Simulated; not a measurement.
Values are calculated unless marked as measured or tabulated.
Species: the astatine ion At2+. Configuration: [Hg] 6p3 (the NIST ground configuration).

Code: a radial shooting solver on a logarithmic mesh with Libxc functionals. Model: non-relativistic Kohn-Sham, exchange-only LDA, spin-polarised, spherical densities, point nucleus; open shells are filled with parallel spins first (spin-orbit coupling, left out, can overturn this in heavy ions); relativity is left out, which matters for an element this heavy.

Energy parts (eV):
total: -578288.86
kinetic: 578288.86
electron-nucleus: -1373964.56
Hartree: 227331.28
exchange: -9944.43

Orbitals (lengths in bohr, moments of r in powers of bohr; r(90%) holds 90 % of the orbital's charge):
orbital  occ.  eigenvalue (eV)  r(90%)
1s up       1        -85116.31  0.0316
1s down     1        -85116.25  0.0316
2s up       1        -14487.72   0.114
2s down     1        -14487.69   0.114
2p up       3        -13976.81   0.102
2p down     3        -13976.76   0.102
3s up       1        -3527.752   0.273
3s down     1        -3527.712   0.273
3p up       3        -3281.732   0.265
3p down     3        -3281.687   0.265
3d up       5        -2820.881   0.239
3d down     5        -2820.840   0.239
4s up       1        -827.8611   0.581
4s down     1        -827.7877   0.581
4p up       3        -718.1685   0.589
4p down     3        -718.0911   0.589
4d up       5        -514.5494   0.607
4d down     5        -514.4690   0.607
4f up       7        -236.1483   0.642
4f down     7        -236.0641   0.642
5s up       1        -165.3510    1.25
5s down     1        -165.1320    1.25
5p up       3        -126.5590    1.34
5p down     3        -126.3016    1.34
5d up       5         -61.7905    1.64
5d down     5         -61.2891    1.62
6s up       1         -31.9691    3.02
6s down     1         -29.3534    3.00
6p up       3         -22.8644    3.49
6p down     0         -20.0652    3.53

The highest occupied level is 6p up at -22.864 eV. Spin moment in Bohr magnetons: 3. The spin density at the nucleus is -2.613 e/bohr^3 (1s -0.136, 2s 0.020, 3s 0.022, 4s -0.047, 5s -0.212, 6s -2.259).

Run time: the calculation behind this took 0.29 s on one thread of AMD EPYC 7R43. The host was shared with other jobs.
